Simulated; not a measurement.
Species: Ac I. Configuration: [Rn] 6d1 7s2.

All-electron calculation, scalar-relativistic Kohn-Sham, PBE, spin-polarised, spherical densities, finite nucleus; open shells are filled with parallel spins first (spin-orbit coupling, left out, can overturn this in heavy ions); Fermi nuclear charge, rms radius 5.6697 fm. Program: a radial shooting solver on a logarithmic mesh with Libxc functionals.

Energy parts (Ry):
part                        energy
total                  -51382.9555
kinetic                 59581.0568
electron-nucleus      -129344.5599
Hartree                 19269.8206
exchange-correlation     -889.2729

Orbitals (lengths in bohr, moments of r in powers of bohr; r(90%) holds 90 % of the orbital's charge):
orbital  occ.  eigenvalue (Ry)  r(90%)   <1/r>
1s up       1        -7863.587  0.0264   115.7
1s down     1        -7863.587  0.0264   115.7
2s up       1        -1451.862  0.0939   27.25
2s down     1        -1451.862  0.0939   27.25
2p up       3        -1219.978  0.0909   23.16
2p down     3        -1219.978  0.0909   23.16
3s up       1        -362.0710   0.228   10.07
3s down     1        -362.0708   0.228   10.07
3p up       3        -297.0911   0.238   8.909
3p down     3        -297.0908   0.238   8.909
3d up       5        -237.6340   0.223   8.297
3d down     5        -237.6335   0.223   8.297
4s up       1        -89.95964   0.483   4.380
4s down     1        -89.95904   0.483   4.380
4p up       3        -68.69379   0.524   3.884
4p down     3        -68.69324   0.524   3.884
4d up       5        -46.25116   0.559   3.507
4d down     5        -46.25049   0.559   3.507
4f up       7        -22.10696   0.590   3.154
4f down     7        -22.10622   0.590   3.154
5s up       1        -19.28917    1.01   1.942
5s down     1        -19.28686    1.01   1.942
5p up       3        -12.87265    1.15   1.679
5p down     3        -12.87053    1.15   1.679
5d up       5         -5.88928    1.40   1.372
5d down     5         -5.88746    1.40   1.372
6s up       1         -2.98178    2.28  0.8169
6s down     1         -2.97090    2.27  0.8192
6p up       3         -1.48790    2.86  0.6497
6p down     3         -1.46609    2.85  0.6531
6d up       1         -0.17975    5.53  0.3669
6d down     0         -0.14774    5.72  0.3622
7s up       1         -0.30191    6.27  0.2905
7s down     1         -0.27338    6.41  0.2854

The highest occupied level is 6d up at -2.446 eV. For comparison, the ionisation energy in NIST's Atomic Spectra Database is 5.380 eV (measured). In exact Kohn-Sham theory the highest level is minus the ionisation energy, but local and semilocal functionals leave it too shallow, through self-interaction and a potential that decays too fast; potentials with the right tail come closer. Spin moment in Bohr magnetons: 1. The electron density at the nucleus is 5.31e+06 e/bohr^3 (large components only). The density falls to 0.001 e/bohr^3 at r = 5.54 bohr.

The run behind this took 0.37 s of wall time on one thread (processor not recorded).
